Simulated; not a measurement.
All-electron atom: the germanium ion Ge4+ in [Ne] 3s2 3p5 3d10 4f1 (not the ground configuration). Calculated with a radial shooting solver on a logarithmic mesh with Libxc functionals: Dirac Kohn-Sham, PBE, spin-unpolarised, spherical densities, point nucleus; open shells are shared between the two j in proportion to 2j + 1.

Radial electron density D(r) = 4 pi r^2 rho(r):

r (bohr)  D(r) (e/bohr)
0.006428          8.587
0.007364          10.54
0.008505          12.96
0.009822          15.77
0.01125           18.75
0.013             22.21
0.01489           25.66
0.0172            29.34
0.01986           32.83
0.02275           35.70
0.02628           37.99
0.0301            39.21
0.03477           39.33
0.04015           38.27
0.046             36.44
0.05312           34.13
0.06086           32.31
0.07029           31.53
0.08053           32.42
0.093             35.17
0.1074            39.18
0.1231            42.93
0.1421            45.33
0.1628            44.92
0.188             41.29
0.2172            35.27
0.2488            29.23
0.2873            24.58
0.3292            23.07
0.3802            24.27
0.4356            26.52
0.503             27.92
0.5809            26.82
0.6656            23.33
0.7686            17.98
0.8806            12.65
1.017             7.804
1.175             4.311
1.346             2.239
1.554             1.043
1.78             0.5230
2.056            0.3281
2.375            0.3062
2.721            0.3364
3.142            0.3520
3.6              0.3200
4.157            0.2392
4.763            0.1488
5.501           0.07139
6.353           0.02594
7.278          0.007371
8.405          0.001347
9.63          0.0001831

D(r) has 4 maxima, at r = 0.0329, 0.149, 0.511, 3.09 bohr, and minima at 0.0703, 0.329, 2.26 bohr, inside which lie 2.11, 11.06, 27.14 electrons.

Timing: the calculation behind this took 0.12 s on one thread (processor not recorded).
